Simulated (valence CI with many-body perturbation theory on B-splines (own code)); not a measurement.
Hyperfine factors and g values of Cn LXXIV

Method: configuration interaction combined with many-body perturbation theory (CI+MBPT): three valence electrons over a frozen Dirac-Fock core [Kr], a basis of 7 s, 7 p, 8 d, 6 f, 4 g, 1 h functions for each j, with the one-electron correlation potential Σ1, the two-electron term Σ2, the three-electron term Σ3, Breit, model QED; selected CI, second order for the rest, scaled by the run's own slope (own B-spline code, finite nucleus).

The last digits are not significant, and no measured levels were compared; by estimate large intervals hold to a few tenths of a per cent, small ones and those within an open d or f shell to about a per cent. Excitations out of the core, of the other parity, are not computed and may begin above about 251 eV (a cautious bound); beyond it only levels of the ground parity were kept, without lifetimes. The start configuration was taken from a lighter ion of the sequence.

A/g_I is the dipole constant over the nuclear g factor μ/I (μ in nuclear magnetons, uniformly magnetised nucleus), B/Q the quadrupole constant per barn. Both hold the static response of the core; the bare values leave it out. Large factors of s and p1/2 electrons are usually good to 5 to 10 %; those of open d and f shells near neutrality can be off by tens of per cent, and small factors of p3/2, d and f electrons come from cancelling terms and can be off by a factor of two or in sign, in half-filled shells by more. B is blank for J = 1/2, where it vanishes, and for nearly pure S terms. Energies count from the lowest level.

Levels are named by their leading jj configuration (3d3/2^4 stands for four electrons in 3d with j = 3/2), which in mixed levels can hold well under half, so a name can repeat and another be missing. Letters in brackets count levels of one name in rising energy.

```tsv
Level	E (eV)	g	A/g_I (MHz)	A/g_I bare	B/Q (MHz/b)	B/Q bare
(4d3/2^3) J=3/2	0.00	0.765	157000	155000	-130000	-126000
(4d3/2^2 4d5/2) J=5/2 [a]	153.98	1.059	83900	85700	-73100	-71400
(4d3/2^2 4d5/2) J=3/2	157.65	1.142	65300	68100	-12600	-12100
(4d3/2^2 4d5/2) J=9/2	161.02	1.015	97600	99100	122000	116000
(4d3/2^2 4d5/2) J=7/2	161.65	1.023	94500	96100	53500	50900
(4d3/2^2 4d5/2) J=1/2	161.66	1.752	-88200	-79300		
(4d3/2^2 4d5/2) J=5/2 [b]	178.99	1.185	54900	58100	206000	198000
(4d3/2 4d5/2^2) J=7/2 [a]	313.90	1.142	62200	64800	-32500	-31900
(4d3/2 4d5/2^2) J=9/2	317.82	1.122	69500	72000	19000	17100
(4d3/2 4d5/2^2) J=3/2 [a]	320.80	1.081	81700	83900	-109000	-105000
(4d3/2 4d5/2^2) J=5/2 [a]	322.95	1.341	9660	14100	114000	109000
(4d3/2 4d5/2^2) J=1/2	323.02	1.561	-50100	-43800		
(4d3/2 4d5/2^2) J=11/2	324.25	1.078	80200	82300	233000	224000
(4d3/2 4d5/2^2) J=7/2 [b]	330.09	1.066	84600	86600	52000	50900
(4d3/2 4d5/2^2) J=5/2 [b]	330.78	1.058	88100	90200	-39500	-38100
(4d3/2 4d5/2^2) J=3/2 [b]	344.97	0.835	145000	145000	161000	155000
(4d5/2^3) J=9/2	477.97	1.178	52600	55400	4630	4500
(4d5/2^3) J=3/2	487.03	1.176	52800	55600	1370	1290
(4d5/2^3) J=5/2	493.77	1.178	52600	55500	4220	4090
```

Cost: the run behind this needed 26 s (wall time) on one thread of Intel Xeon at 2.3 GHz. The host was shared with other jobs, which can slow a run.
